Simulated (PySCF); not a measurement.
One change at a time: excitation energies

Level of theory: PySCF 2.14.0, density-fitted response routines, TDDFT CAM-B3LYP/def2-SVPD, vertical, gas phase, core orbitals frozen in the response. Geometries: GFN2-xTB; one conformer of each isolated species. Triplets are in the Tamm–Dancoff approximation.

Parent: `C[C@@H](F)[SiH2]C=O`, with lowest singlet excitation energy 3.25 eV, lowest triplet energy 2.57 eV, HOMO energy -8.71 eV, mean static polarisability 66.8 au. Its spectrum: 382 nm (f 0.000); 193 nm (f 0.002); 188 nm (f 0.005); 185 nm (f 0.048); 162 nm (f 0.018).

Shifts from the parent:

```
                   change                         SMILES  Δ S1 (eV)  Δ T1 (eV)  Δ HOMO (eV)  Δ α (au)
    H on Si replaced by F        C[C@@H](F)[Si@@H](F)C=O      -0.13      -0.14        -0.22      -2.4
 H on Si replaced by CH2F       C[C@@H](F)[Si@@H](C=O)CF      -0.06      -0.06        -0.01     +11.3
H on Si replaced by OSiH3  C[C@@H](F)[Si@@H](C=O)O[SiH3]      -0.02      -0.03        +0.08     +24.0
```

Problem. Predict the same shifts for this change: H on Si replaced by OCH3 (`CO[Si@@H](C=O)[C@@H](C)F`).

Solution. Δ lowest singlet excitation energy -0.08 eV, Δ lowest triplet energy -0.09 eV, Δ HOMO energy +0.18 eV, Δ mean static polarisability +13.3 au. Spectrum: 392 nm (f 0.001); 204 nm (f 0.019); 194 nm (f 0.019); 178 nm (f 0.011); 177 nm (f 0.006). S1 falls most with H on Si replaced by F (-0.13 eV); all changes lower it. S1 is simply the lowest singlet of each species and needn't be the same kind of state throughout.

Cost: 5 timed runs behind this (TDDFT CAM-B3LYP/def2-SVPD; inputs of 13 to 17 atoms) needed 55 s to 1.9 min of wall time each (median 89 s), on one thread of Arm Neoverse N1 or Arm Neoverse V1. The hosts were shared with other jobs, which can slow a run.
